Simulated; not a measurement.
Values are calculated unless marked as measured or tabulated.
Species: Np LXIII. Configuration: [Ar] 3d10 4s2 4p1. Code: a radial shooting solver on a logarithmic mesh with Libxc functionals. Model: Dirac Kohn-Sham, exchange-only PBE, spin-unpolarised, spherical densities, finite nucleus; open shells fill j = l - 1/2 first; Fermi nuclear charge, rms radius 5.7436 fm.

Unscreened Slater integrals over Kohn-Sham orbitals (eV). Large and small components are both included. Empty in this configuration: 4p3/2.

integral,value
"F0(4p1/2,4p1/2)",88.581
"F0(4p1/2,4s1/2)",87.544
"G1(4p1/2,4s1/2)",57.408
"F0(4p1/2,3d5/2)",110.10
"G3(4p1/2,3d5/2)",11.354
"F0(4p1/2,3d3/2)",111.04
"G1(4p1/2,3d3/2)",11.133
"F0(4p1/2,4p3/2)",84.604
"G2(4p1/2,4p3/2)",40.898
"F0(4s1/2,4s1/2)",86.644
"F0(4s1/2,3d5/2)",107.77
"G2(4s1/2,3d5/2)",10.749
"F0(4s1/2,3d3/2)",108.60
"G2(4s1/2,3d3/2)",10.524
"F0(4s1/2,4p3/2)",83.786
"G1(4s1/2,4p3/2)",54.749
"F0(3d5/2,3d5/2)",183.18
"F2(3d5/2,3d5/2)",94.364
"F4(3d5/2,3d5/2)",60.959
"F0(3d5/2,3d3/2)",186.64
"F2(3d5/2,3d3/2)",95.381
"G2(3d5/2,3d3/2)",92.420
"G4(3d5/2,3d3/2)",59.658
"F0(3d5/2,4p3/2)",102.87
"F2(3d5/2,4p3/2)",30.529
"G1(3d5/2,4p3/2)",9.7143
"G3(3d5/2,4p3/2)",9.9537
"F0(3d3/2,3d3/2)",190.40
"F2(3d3/2,3d3/2)",96.740
"F0(3d3/2,4p3/2)",103.69
"F2(3d3/2,4p3/2)",29.815
"G1(3d3/2,4p3/2)",9.6855
"G3(3d3/2,4p3/2)",9.7065
"F0(4p3/2,4p3/2)",81.332
"F2(4p3/2,4p3/2)",41.718

The calculation behind this took 0.07 s on one thread (processor not recorded).
